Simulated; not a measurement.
Ionisation ladder of fluorine, from F to F8+. Each ion is in the ground configuration listed by NIST, and IE = E(next ion) - E(this ion), with E = 0 for the bare nucleus. Method: scalar-relativistic Kohn-Sham, PBE, spin-unpolarised, spherical densities, finite nucleus; Fermi nuclear charge, rms radius 2.8976 fm; computed with a radial shooting solver on a logarithmic mesh with Libxc functionals.

| species | configuration | E (hartree) | IE, Delta-SCF (eV) | -e(HOMO) (eV) | HOMO | <r> HOMO (bohr) | IE, NIST (eV) | kind | error (eV) |
|---|---|---|---|---|---|---|---|---|---|
| F | [He] 2s2 2p5 | -99.74435 | 19.390 | 11.112 | 2p | 1.10 | 17.423 | exp. | +1.967 |
| F+ | [He] 2s2 2p4 | -99.03178 | 38.385 | 28.309 | 2p | 0.983 | 34.971 | exp. | +3.414 |
| F2+ | [He] 2s2 2p3 | -97.62117 | 60.637 | 49.003 | 2p | 0.896 | 62.708 | semi-emp. | -2.071 |
| F3+ | [He] 2s2 2p2 | -95.39279 | 85.802 | 72.761 | 2p | 0.828 | 87.18 | semi-emp. | -1.373 |
| F4+ | [He] 2s2 2p1 | -92.23964 | 113.59 | 99.286 | 2p | 0.773 | 114.25 | semi-emp. | -0.7 |
| F5+ | [He] 2s2 | -88.06536 | 157.59 | 144.17 | 2s | 0.804 | 157.16 | exp. | +0.4 |
| F6+ | [He] 2s1 | -82.27396 | 184.06 | 171.02 | 2s | 0.778 | 185.19 | exp. | -1.1 |
| F7+ | [He] | -75.50982 | 965.27 | 900.53 | 1s | 0.174 | 953.90 | theory | +11.4 |
| F8+ | 1s1 | -40.03675 | 1089.5 | 1030.0 | 1s | 0.168 | 1103.1 | theory | -13.7 |

Reference values: NIST Atomic Spectra Database (exp. = measured, semi-emp. = semi-empirical, theory = theoretical value adopted there). Errors are taken from the NIST values before rounding. The ionisation energy per charge of the ion left behind rises most, in proportion, at F7+ ([He]), from 26.295 to 120.66 eV. Against the entries that are not theoretical the mean signed error is +2.2 % and the largest +11.3 %. Spin polarisation and multiplet splitting are left out, so open shells lie too high by an amount that depends on their filling.

Beside tabulated values, note that spin-unpolarised runs miss the spin-polarisation part of the exchange energy of open shells.

Cost: 9 timed runs behind this took 0.03 to 5 s of wall time each (median 0.05 s), on one thread (processor not recorded).
